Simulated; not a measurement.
Reactions of FGeH3O2 (`[OH][GeH]([OH])[F]`).

Program: an electronic-structure code. Geometries: PBE0-D4/def2-TZVP. ΔE: electronic, gas phase. CBS: MP2 limit from def2 TZ/QZ plus the TZ coupled-cluster correction, frozen cores. This one scheme is used for every species, atoms too. Open shells (•) are unrestricted, without spin–orbit coupling. Spin–orbit coupling would lower the free atoms: a little for F. Bonds to Ge are less sure, by a few kJ/mol each and by 10 to 20 or more in all where they break to atoms, as the def2 sets lack core-valence functions. Scalar relativity is left out up to krypton. Each species was taken in one conformer, which may not be the lowest.

| reaction | CCSD(T)/CBS(def2) (kJ/mol) |
| --- | --- |
| `[OH][GeH]([OH])[F]` + H₂ → `[OH][GeH2][OH]` + H–F | 64 |
| `[OH][GeH]([OH])[F]` → H–F + `[OH][Ge][OH]` | 115 |
| `[OH][GeH]([OH])[F]` → `[OH][Ge][F]` + H₂O | ? |
| `[OH][GeH]([OH])[F]` → `[F][GeH]` + hydrogen peroxide | 552 |
| `[OH][GeH]([OH])[F]` + silanol → `[OH][GeH]([OH])[O][SiH3]` + H–F | 11 |
| `[OH][GeH]([OH])[F]` → `OF` + `[OH][GeH]` | 651 |
| `[OH][GeH]([OH])[F]` + `[SiH3]S` → `[OH][GeH]([F])[S][SiH3]` + H₂O | ? |
| `[OH][GeH]([OH])[F]` + H₂ → `[OH][GeH2][F]` + H₂O | 29 |
| `[OH][GeH]([OH])[F]` + `CCl` → `[OH][GeH]([F])[CH2]Cl` + H₂O | 60 |
| `[OH][GeH]([OH])[F]` + F• → `[OH][Ge]([OH])[F]`• + H–F | ? |

(1) Fill in the missing values. (An estimate is asked.)

Largest T1 diagnostic: 0.016, for `[OH][GeH]`.

## Answers

(1) Computed: `[OH][GeH]([OH])[F]` → `[OH][Ge][F]` + H₂O: +74.4 kJ/mol; `[OH][GeH]([OH])[F]` + `[SiH3]S` → `[OH][GeH]([F])[S][SiH3]` + H₂O: -14.8 kJ/mol; `[OH][GeH]([OH])[F]` + F• → `[OH][Ge]([OH])[F]`• + H–F: -204.8 kJ/mol.

Wall times of runs on species here (2 to 11 atoms): PBE0-D4/def2-TZVP relaxation (19 runs), 0.15 to 79 s each on 2 to 4 threads, plus one NVIDIA H100 GPU for one of the runs; PBE0-D4/def2-TZVP vibrational analysis (16 runs), 0.15 s to 2.2 min each on 2 threads. They ran on various AMD EPYC and Arm Neoverse processors (where recorded). Some hosts and some GPUs were shared, so the times are rough. The program was a development build.
